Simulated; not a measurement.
Problem. Th49+, 41 electrons, occupied as [Kr] 4d5. All-electron calculation, scalar-relativistic Kohn-Sham, RPBE, spin-polarised, spherical densities, point nucleus; open shells are filled with parallel spins first (spin-orbit coupling, left out, can overturn this in heavy ions). Program: a radial shooting solver on a logarithmic mesh with Libxc functionals. Some entries of the table are withheld. Estimate them.

| orbital | occ. | eigenvalue (eV) | r(max) (bohr) | <1/r> (bohr^-1) |
|---|---|---|---|---|
| 1s up | 1 | -112511.4 | 0.008436 | 118.3 |
| 1s down | 1 | -112511.3 | 0.008436 | 118.3 |
| 2s up | 1 | -22855.75 | 0.04990 | 27.86 |
| 2s down | 1 | -22848.45 | 0.04989 | 27.87 |
| 2p up | 3 | -19515.38 | 0.04243 | 23.49 |
| 2p down | 3 | -19509.18 | 0.04242 | 23.50 |
| 3s up | 1 | -7492.771 | 0.1405 | 10.39 |
| 3s down | 1 | -7489.313 | 0.1405 | 10.39 |
| 3p up | 3 | -6555.100 | 0.1425 | 9.163 |
| 3p down | 3 | -6551.181 | 0.1425 | 9.166 |
| 3d up | 5 | -5738.676 | 0.1162 | 8.518 |
| 3d down | 5 | -5732.559 | 0.1163 | 8.518 |
| 4s up | 1 | -3403.582 | 0.3008 | (1) |
| 4s down | 1 | -3385.556 | 0.3007 | (2) |
| 4p up | 3 | (3) | 0.3154 | 4.466 |
| 4p down | 3 | (4) | 0.3154 | 4.460 |
| 4d up | 5 | -2739.207 | (5) | 4.157 |
| 4d down | 0 | -2721.481 | (6) | 4.153 |

Solution. 
(1) 4s up <1/r> (bohr^-1): 4.936
(2) 4s down <1/r> (bohr^-1): 4.933
(3) 4p up eigenvalue (eV): -3062.726
(4) 4p down eigenvalue (eV): -3045.079
(5) 4d up r(max) (bohr): 0.3102
(6) 4d down r(max) (bohr): 0.3102

Time and hardware: the run behind this took 0.26 s on one thread (processor not recorded).
